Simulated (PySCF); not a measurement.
# $^{17}$O chemical shifts

- PBE0/pcSseg-1 with gauge-including orbitals
- structure optimised with GFN2-xTB
- run in PySCF 2.14.0 with density-fitted response routines
- non-relativistic, a single conformation, isolated molecule, equivalent nuclei averaged

Shieldings were converted by a linear fit to measured shifts: $^{17}$O: δ = 266.70 − 0.911σ (rms 10.7 ppm, 155 shifts, 12.2 ppm with the 3 outliers that the fit left out vs liquid water, solution or neat liquid). A few per cent of atoms miss by over 2 rms, more outside the fitted compound classes.

(1) Give the $^{17}$O shifts of `[H]/N=C\CCO[SiH2]O`, `COCCCCl`, `C=N[SiH](OC)OC`.

(2) Match the shifts 589.6, 385.2, 95.5, -12.7 ppm to `O=CNC(=S)C#CC1CC1`, `COC[C@H](C)Cl`, `C=CO[Si@](Cl)(C[SiH3])CCl`, `C=C(C=O)CC#CC(N)=S`.

Answers

(1) 
```json
{"compound": "[H]/[N:1]=[CH:2]\\[CH2:3][CH2:4][O:5][SiH2:6][OH:7]", "environment": "O5: oxygen bonded to C, Si", "δ (ppm)": "0.3"}
{"compound": "[H]/[N:1]=[CH:2]\\[CH2:3][CH2:4][O:5][SiH2:6][OH:7]", "environment": "O7: oxygen bonded to Si, H", "δ (ppm)": "-14.7"}
{"compound": "COCCCCl", "environment": "ether oxygen", "δ (ppm)": "-20.4"}
{"compound": "C=N[SiH](OC)OC", "environment": "oxygen bonded to C, Si (×2)", "δ (ppm)": "-24.0"}
```

(2) 589.6: C=C(C=O)CC#CC(N)=S (aldehyde oxygen); 385.2: O=CNC(=S)C#CC1CC1 (amide-type carbonyl oxygen); 95.5: C=CO[Si@](Cl)(C[SiH3])CCl (oxygen bonded to C, Si); -12.7: COC[C@H](C)Cl (ether oxygen).

In solution the two oxygens of a carboxylic acid give one averaged line by proton exchange, and hydrogen bonding shields acid and N–H amide carbonyl oxygens by tens of ppm; neither is in these numbers.

Time and hardware: 7 timed runs behind this (PBE0/pcSseg-1 NMR shielding; inputs of 15 to 19 atoms) needed 15 to 90 s of wall time each (median 52 s), on one thread of various Arm Neoverse and Intel Xeon processors (where recorded). Some hosts were shared with other jobs, which can slow a run.
